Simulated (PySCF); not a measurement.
Ga2(mu-F)2(H)4 (F₂Ga₂H₄), SMILES [F][GaH2].[F][GaH2] (of the two monomers; the molecule is their bridged dimer), neutral, multiplicity 1.

Geometry: B3LYP-D3(BJ)/def2-SVP. The isomer is the one that the SMILES or the coordinates give; other isomers of the formula were not compared.

Calculation: IEF-PCM-M06-2X/def2-SVP (PySCF).

The values are the electrostatic part of the solvation free energy, E(continuum) − E(gas) at the gas-phase geometry, in a cavity of scaled van der Waals radii (PySCF's table); cavitation and dispersion terms are not included. A continuum can't describe solvent molecules that bind to the metal. In vacuum the orbital gap is 9.96 eV. The dipole moment in vacuum is 0.00 D.

```csv
solvent,ε,ΔG(elec) (kcal/mol),dipole (D),gap (eV)
water,78.36,-3.4,0.00,10.06
ethylethanoate,5.99,-2.6,0.00,10.04
acetonitrile,35.69,-3.3,0.00,10.06
```
